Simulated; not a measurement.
The numbers below are computed, except where a source is named.
The protactinium ion Pa3+, 88 electrons, occupied as [Rn] 5f1.25 6d0.75 (fractional occupations, a model configuration). Code: a radial shooting solver on a logarithmic mesh with Libxc functionals. Model: scalar-relativistic Kohn-Sham, BLYP, spin-unpolarised, spherical densities, finite nucleus; Fermi nuclear charge, rms radius 5.6995 fm.

Radial electron density D(r) = 4 pi r^2 rho(r):

| r (bohr) | D(r) (e/bohr) |
|---|---|
| 0.001372 | 31.24 |
| 0.00161 | 38.00 |
| 0.001874 | 45.43 |
| 0.002182 | 53.87 |
| 0.00254 | 63.28 |
| 0.002957 | 73.53 |
| 0.003443 | 84.36 |
| 0.004008 | 95.38 |
| 0.004666 | 106.1 |
| 0.005432 | 115.7 |
| 0.006323 | 123.5 |
| 0.007361 | 128.8 |
| 0.00857 | 131.0 |
| 0.01006 | 129.7 |
| 0.01171 | 125.8 |
| 0.01363 | 120.6 |
| 0.01587 | 116.3 |
| 0.01847 | 115.5 |
| 0.0215 | 120.5 |
| 0.02503 | 132.0 |
| 0.02914 | 148.5 |
| 0.03393 | 165.3 |
| 0.0395 | 176.5 |
| 0.04598 | 177.1 |
| 0.05353 | 166.8 |
| 0.06232 | 151.6 |
| 0.07313 | 141.3 |
| 0.08514 | 144.8 |
| 0.09911 | 158.9 |
| 0.1154 | 170.5 |
| 0.1343 | 165.3 |
| 0.1564 | 141.6 |
| 0.182 | 114.6 |
| 0.2119 | 103.4 |
| 0.2467 | 111.3 |
| 0.2872 | 121.9 |
| 0.3344 | 115.9 |
| 0.3893 | 91.57 |
| 0.4532 | 63.48 |
| 0.5318 | 45.24 |
| 0.6191 | 39.30 |
| 0.7207 | 36.01 |
| 0.839 | 29.77 |
| 0.9768 | 21.73 |
| 1.137 | 15.31 |
| 1.324 | 11.59 |
| 1.541 | 9.321 |
| 1.794 | 7.113 |
| 2.089 | 4.732 |
| 2.431 | 2.655 |
| 2.831 | 1.255 |
| 3.322 | 0.4821 |
| 3.867 | 0.1693 |
| 4.502 | 0.05183 |
| 5.241 | 0.01324 |
| 6.101 | 0.002638 |
| 7.103 | 0.0003782 |

D(r) has 4 maxima, at r = 0.00878, 0.0431, 0.120, 0.297 bohr, and minima at 0.0176, 0.0761, 0.212 bohr, inside which lie 1.85, 10.88, 30.05 electrons.

The run behind this took 0.14 s on one thread (processor not recorded).
